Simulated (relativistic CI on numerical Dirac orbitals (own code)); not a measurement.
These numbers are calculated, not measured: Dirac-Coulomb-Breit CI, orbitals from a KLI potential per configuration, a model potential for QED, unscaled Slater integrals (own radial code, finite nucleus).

Configuration list (outside the closed core [Xe] 4f14): 5d10 6s2, 5d10 6s 6p, 5d10 6s 6d, 5d10 6s 5f, 5d10 6s 6f, 5d9 6s2 5f, 5d10 6p 6d, 5d10 6s 6g, 5d10 6s 7s, 5d9 6s2 6p, 5d10 6s 7p, 5d10 5f 6d, 5d9 6s2 5g, 5d10 5g 6p, 5d10 6s 7d, 5d10 6s 5g, 5d10 6s 8s, 5d10 6s 8p, 5d10 6p 6g, 5d10 5f 5g, 5d10 6p2, 5d9 5f 6p2, 5d10 5f2, 5d9 5f3, 5d10 6d2, 5d9 5f 6d2, 5d10 5f 6p, 5d9 5f2 6p, 5d10 6f2, 5d9 5f 6f2, 5d10 5g2, 5d9 5f 5g2. Double excitations out of closed p, d and f shells are left out; levels of such configurations are missing from the list, as are those of other unlisted configurations, and high levels can miss mixing partners. These lack a partner that the ground configuration has and come out too high: 5d9 6s2 6p, 5d9 6s2 5g.

At this charge configurations can still be misplaced by up to about 7 % of their energy. Levels and lines within the n = 5 or 6 shells can be off by up to 10 % or somewhat more, and those that change n by about 2 %, since core polarisation is missing. Levels that differ in their count of f electrons can be misplaced by several ten thousand cm⁻¹, since the correlation energy of f electrons is missing or only estimated; rates across such gaps can be off by orders of magnitude.

Outline of the computed level scheme of Ra IX. Lowest level of each configuration: 5d10 6s2 1S_0 at 0.0000 eV; 5d10 6s 6p 3P°_0 at 13.4624 eV; 5d10 6p2 3P_0 at 34.6890 eV; 5d10 6s 5f 3F°_2 at 36.9163 eV; 5d10 6s 6d 3D_2 at 48.0319 eV; 5d10 5f 6p 3G_3 at 54.6368 eV; 5d10 6s 7s 3S_1 at 57.0050 eV; 5d9 6s2 6p 3P°_2 at 58.9705 eV; 5d10 6p 6d 3F°_2 at 63.5192 eV.

Some strong electric-dipole decays among the lowest 41 levels: 5d10 6s 7s 1S_0 → 5d10 6s 6p 1P°_1 (4.2e+10 s⁻¹); 5d10 6s 6d 1D_2 → 5d10 6s 6p 1P°_1 (3.9e+10 s⁻¹); 5d10 6s 6d 3D_2 → 5d10 6s 6p 3P°_1 (3.5e+10 s⁻¹); 5d10 6s 6d 3D_3 → 5d10 6s 6p 3P°_2 (2.6e+10 s⁻¹); 5d10 6s 7s 3S_1 → 5d10 6s 6p 3P°_2 (2.6e+10 s⁻¹); 5d10 6p2 1S_0 → 5d10 6s 6p 1P°_1 (2.5e+10 s⁻¹); 5d10 6s 6d 3D_1 → 5d10 6s 6p 3P°_0 (2.4e+10 s⁻¹); 5d10 6s 6d 3D_2 → 5d10 6s 6p 3P°_2 (1.9e+10 s⁻¹).

LS names give the leading component of a level, which can be under half, so a name can repeat, a term be missing and a line seem to break the LS rules.

Timing: the run behind this needed 15 s of wall time on one thread of Arm Neoverse N1. The host was shared with other jobs, which can slow a run.
